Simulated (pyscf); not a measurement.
This saddle point was located with ωB97X-D3(BJ)/def2-SVP in PySCF.

```
Si
H 1 1.4993
H 1 1.4993 2 103.88
B 1 1.8904 2 124.11 3 -149.92
H 4 1.2024 1 139.12 2 -107.99
H 4 1.2440 5 116.14 1 113.92
H 4 1.2440 5 116.13 6 132.18
```
Charge 0, spin multiplicity 1.

Surface: singlet, charge 0. Lowest wavenumbers (cm⁻¹): 552i, 282, 597, 614, 725.

Problem. Which two sides does it connect, and which bonds change?

Solution. H₂B–SiH₃ ⇌ H₂B–SiH₃, a concerted two-bond exchange read from left to right: B–H, H–Si broken and B–H, H–Si formed. At CCSD(T)/def2-TZVPP + ΔMP2(QZVPP) it lies +19.0 kcal/mol from the left side and +19.0 kcal/mol from the right (each side as separated species at their lowest minima found). On the reactant side the descent ends in a hydrogen-bridged structure, with one H shared by B and Si (no frequency run), 4.8 kcal/mol over the lowest minimum found and 14.6 kcal/mol under the saddle at ωB97X-D3(BJ)/def2-TZVP. On the product side the descent ends in the equivalent structure with another H in the bridge (no frequency run), 4.8 kcal/mol over the lowest minimum found and 14.6 kcal/mol under the saddle at ωB97X-D3(BJ)/def2-TZVP. What is counted as formed (B–H) is already present as a longer contact in the bridged structure on the reactant side; closing that bridge from open H₂B–SiH₃ is a step of its own. What is counted as broken (B–H) persists as a longer contact in the bridged structure on the product side; opening that bridge is a step of its own. This is the saddle that the search found; another between the same sides may lie lower. The CCSD(T) − MP2 part came from the unnamed code, without density fitting, on the same reference.
